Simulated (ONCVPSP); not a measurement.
No (Z = 102): variants of one ONCV potential

Base potential:

ONCVPSP 4.0.1 input, shortened (lines: element, Z, core and valence counts, functional; n l f; lmax; l rc ep ncon nbas qcut; lloc lpopt rc5 dvloc0; l nproj debl; icmod fcfact rcfact), PBE, scalar-relativistic:

```
  No 102.00   13    5        4      upf
    1    0    2.00
    2    0    2.00
    2    1    6.00
    3    0    2.00
    3    1    6.00
    3    2   10.00
    4    0    2.00
    4    1    6.00
    4    2   10.00
    4    3   14.00
    5    0    2.00
    5    1    6.00
    5    2   10.00
    5    3   14.00
    6    0    2.00
    6    1    6.00
    7    0    1.75
    7    1    0.25
    3
    0    2.25    0.00    3    7    4.50
    1    2.15    0.00    5    8    7.20
    2    2.00    0.34    4    8    4.50
    3    1.20    0.00    4    8   16.50
    4    5    0.90    4.00
    0    3    3.00
    1    2    2.90
    2    2    2.10
    3    2    3.30
    2    0.60    0.70
```

In the d channel the program set the typed energies aside and used 0.050, 2.150 Ha.

All-electron outer shells of the reference configuration (PBE, scalar-relativistic, ld1.x):

| shell | level (eV) | outermost node (bohr) | outermost maximum (bohr) |
| --- | --- | --- | --- |
| 5d | -147.06 | 0.36 | 0.65 |
| 6s | -64.57 | 0.64 | 1.09 |
| 6p | -26.16 | 0.73 | 1.35 |
| 5f | -6.33 | 0.36 | 0.79 |
| 7s | -4.48 | 1.45 | 3.08 |
| 7p | -1.04 | 1.94 | 5.02 |

Cutoffs, loose and tight: the cutoffs (Ha) at which the residual kinetic energy of the hardest occupied pseudo-wave falls to 1 and 0.1 mHa per electron. They do not see the model core or the augmentation charge, which bear on the density cutoff. Test errors are all-electron minus pseudo excitation energies from the reference, over the configurations 5f14 6s2 6p6 7s2 7p0; 5f14 6s2 6p6 7s1 7p0; 5f14 6s2 6p6 7s0 7p0; 5f14 6s1 6p6 7s2 7p0. A dash means not determined; rows that change the core or the reference have their own tests. The largest error is taken over the tests solved by every variant that gives reliable tests at all: 5f14 6s1 6p6 7s2 7p0; 5f14 6s2 6p6 7s1 7p0; 5f14 6s2 6p6 7s2 7p0.

A true bound ghost makes a file unfit for plane-wave use even where its test errors are small: the radial tests pick states by their node count and pass the ghost by.

```tsv
change	outcome	cutoff, loose	cutoff, tight	bound ghosts	GHOST(+) flags above zero	largest test error (meV)
base	generated, projector energies reset by the program	90 Ha	103 Ha	s, p	d	-294
core correction Teter function, fcfact 2, rcfact 1.5	generated, projector energies reset by the program	90 Ha	103 Ha	s, p	d	-291
core correction Teter function fitted to the true core (icmod 2), fcfact 0.14	generated, projector energies reset by the program	90 Ha	103 Ha	s, p	d	-291
s: qcut 4.3	generated, projector energies reset by the program	90 Ha	103 Ha	s, p	d	-299
f: nproj 0; local potential the f channel	generated, projector energies reset by the program	90 Ha	103 Ha	s, p	d	-297
functional LDA (Perdew-Zunger)	generated, projector energies reset by the program	90 Ha	103 Ha	s, p	d	-286
```

(1) What comes out with this change to the base: f: qcut 24.7?

(2) What comes out with this change to the base: fully relativistic?

(3) What comes out with this change to the base: reference 5f14 6s2 6p6 7s2; wave 6p+7p: rc 2.15 bohr, ncon 5, nbas 8, qcut 7.2 1/bohr, 2 projectors becomes 6p: rc 2.15 bohr, ncon 5, nbas 8, qcut 7.2 1/bohr, 2 projectors, debl 2.9 Ha?

## Answers

(1) outcome: failed: ERROR pspot: first pseudo wave function has node, program will stop. Cause: the optimised pseudo-wave of the first projector has a node, so the radial equation cannot be inverted for a potential.

(2) outcome: generated, projector energies reset by the program; cutoff, loose: 91 Ha; cutoff, tight: 104 Ha; bound ghosts: s, p3/2, p1/2; GHOST(+) flags above zero: d5/2, d3/2; largest test error (meV): -188.

(3) outcome: generated, projector energies reset by the program; cutoff, loose: 90 Ha; cutoff, tight: 103 Ha; bound ghosts: s, p; GHOST(+) flags above zero: d; largest test error (meV): -14 over the solved tests; 1 of 4 tests not solved or not reliable.

Timing: 9 timed runs behind this (1 unconverged or failed) lasted 2 to 12 s of wall time each (median 7.8 s), on one thread (processor not recorded).
